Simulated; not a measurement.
Values are calculated unless marked as measured or tabulated.
The uranium ion U39+, configuration [Kr] 4d10 4f7.

Level of theory: scalar-relativistic Kohn-Sham, r2SCAN, spin-polarised, spherical densities, finite nucleus; open shells are filled with parallel spins first (spin-orbit coupling, left out, can overturn this in heavy ions); meta-GGA in the generalised Kohn-Sham scheme; Fermi nuclear charge, rms radius 5.8571 fm (a radial shooting solver on a logarithmic mesh with Libxc functionals).

Energy parts (eV):
| part | energy |
|---|---|
| total | -737546.18 |
| kinetic | 869968.88 |
| electron-nucleus | -1785910.12 |
| Hartree | 189621.80 |
| exchange-correlation | -11226.74 |

Orbitals (lengths in bohr, moments of r in powers of bohr; <r^-3> diverges for s and p1/2; r(max) is where P^2 peaks):
1s down: occ. 1; eigenvalue (eV) -117558.5; <1/r> 122.6; <r^4> 1.962e-07; r(max) 0.008129
1s up: occ. 1; eigenvalue (eV) -117558.5; <1/r> 122.6; <r^4> 1.962e-07; r(max) 0.008129
2s up: occ. 1; eigenvalue (eV) -23235.57; <1/r> 28.92; <r^4> 0.00002684; r(max) 0.04830
2s down: occ. 1; eigenvalue (eV) -23235.35; <1/r> 28.92; <r^4> 0.00002683; r(max) 0.04830
2p up: occ. 3; eigenvalue (eV) -19567.49; <1/r> 24.16; <r^4> 0.00002441; r(max) 0.04126; <r^-3> 47540
2p down: occ. 3; eigenvalue (eV) -19567.20; <1/r> 24.16; <r^4> 0.00002440; r(max) 0.04126; <r^-3> 47540
3s up: occ. 1; eigenvalue (eV) -6984.597; <1/r> 10.70; <r^4> 0.0009316; r(max) 0.1365
3s down: occ. 1; eigenvalue (eV) -6970.190; <1/r> 10.72; <r^4> 0.0009265; r(max) 0.1364
3p up: occ. 3; eigenvalue (eV) -5960.256; <1/r> 9.364; <r^4> 0.001104; r(max) 0.1391; <r^-3> 11640
3p down: occ. 3; eigenvalue (eV) -5945.032; <1/r> 9.383; <r^4> 0.001097; r(max) 0.1390; <r^-3> 11690
3d up: occ. 5; eigenvalue (eV) -5071.888; <1/r> 8.676; <r^4> 0.0008478; r(max) 0.1139; <r^-3> 1290
3d down: occ. 5; eigenvalue (eV) -5060.232; <1/r> 8.693; <r^4> 0.0008399; r(max) 0.1137; <r^-3> 1296
4s up: occ. 1; eigenvalue (eV) -2787.570; <1/r> 4.848; <r^4> 0.01634; r(max) 0.2989
4s down: occ. 1; eigenvalue (eV) -2768.142; <1/r> 4.826; <r^4> 0.01650; r(max) 0.2992
4p up: occ. 3; eigenvalue (eV) -2434.622; <1/r> 4.327; <r^4> 0.02124; r(max) 0.3168; <r^-3> 3406
4p down: occ. 3; eigenvalue (eV) -2416.773; <1/r> 4.307; <r^4> 0.02147; r(max) 0.3171; <r^-3> 3368
4d up: occ. 5; eigenvalue (eV) -2087.265; <1/r> 3.977; <r^4> 0.02381; r(max) 0.3158; <r^-3> 360.3
4d down: occ. 5; eigenvalue (eV) -2069.007; <1/r> 3.956; <r^4> 0.02416; r(max) 0.3163; <r^-3> 355.7
4f up: occ. 7; eigenvalue (eV) -1741.360; <1/r> 3.698; <r^4> 0.02032; r(max) 0.2664; <r^-3> 86.17
4f down: occ. 0; eigenvalue (eV) -1719.271; <1/r> 3.684; <r^4> 0.02083; r(max) 0.2673; <r^-3> 85.59

The highest occupied level is 4f up at -1741.4 eV. Spin moment in Bohr magnetons: 7. The density falls to 0.001 e/bohr^3 at r = 0.99 bohr. The electron density at the nucleus is 6.753e+06 e/bohr^3 (large components only). Summed over all electrons, <r^2> = 3.470 bohr^2, which gives a Langevin (diamagnetic) susceptibility term of -2.75 x 10^-6 cm^3/mol. The spin density at the nucleus is -106.3 e/bohr^3 (1s 0.3, 2s -23.2, 3s -377.6, 4s 294.3). For comparison, the ionisation energy in NIST's Atomic Spectra Database is 1750 eV (theoretical). In exact Kohn-Sham theory the highest level is minus the ionisation energy; the functional's error, spin-orbit coupling or QED terms that a run lacks, the filling of open shells and the uncertainty of a tabulated value can all part the two.

The run behind this took 0.17 s (wall time) on one thread (processor not recorded).
